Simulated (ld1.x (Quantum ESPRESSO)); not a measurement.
**Si (Z = 14): ultrasoft pseudisation with PBE, non-relativistic reference atom.**

```json
{
 "Element": "Si (Z = 14)",
 "Generator": "ld1.x (Quantum ESPRESSO) 7.5",
 "Type": "ultrasoft",
 "Functional": "PBE",
 "Relativity": "non-relativistic",
 "Frozen core": "[Ne]",
 "Valence charge": "4",
 "Reference configuration": "3s2 3p2",
 "Partial waves": "3s (bound): rcut 2.00, rcutus 2.20 bohr; 3s channel at 1.6 Ry: rcut 2.00, rcutus 2.20 bohr; 3p (bound): rcut 1.40, rcutus 1.70 bohr; 3p channel at 2.2 Ry: rcut 1.40, rcutus 1.70 bohr; 3d channel at 0.15 Ry: rcut 1.20, rcutus 1.65 bohr; 3d channel at 2.05 Ry: rcut 1.20, rcutus 1.65 bohr",
 "Local potential": "all-electron potential smoothed inside 1.65 bohr (lloc = -1)",
 "Core correction": "Bessel-smoothed model core inside 1.40 bohr",
 "Augmentation charge": "PSQ, inside the norm-conserving radii"
}
```

All-electron outer shells of the reference configuration (PBE, non-relativistic, ld1.x):

| shell | level (eV) | outermost node (bohr) | outermost maximum (bohr) |
| --- | --- | --- | --- |
| 2p | -95.59 | – | 0.39 |
| 3s | -10.77 | 0.72 | 1.80 |
| 3p | -4.09 | 0.72 | 2.17 |

What the tests gave:

| Item | Value |
| --- | --- |
| Cutoffs needed | 6 Ry and 8 Ry (the cutoffs (Ry, on a coarse ladder) from which the occupation-weighted sum of valence levels, in a spherical-Bessel basis at the reference potential, stays within 10 and 1 mRy of its value at 400 Ry) |
| Ghost test | no extra level below or beside the all-electron valence levels (s, p, d, f tested) (spherical-Bessel basis up to 400 Ry, 20 bohr box) |
| Configuration tests | test run stopped at test 3 of 7 (negative rho) |
| Lowest eigenvalue of the overlap operator | 0.47 (s channel) |
| Density cutoff estimated by the generator | 355 Ry |

Generation and tests took about 0.6 s on one core of a shared server CPU.
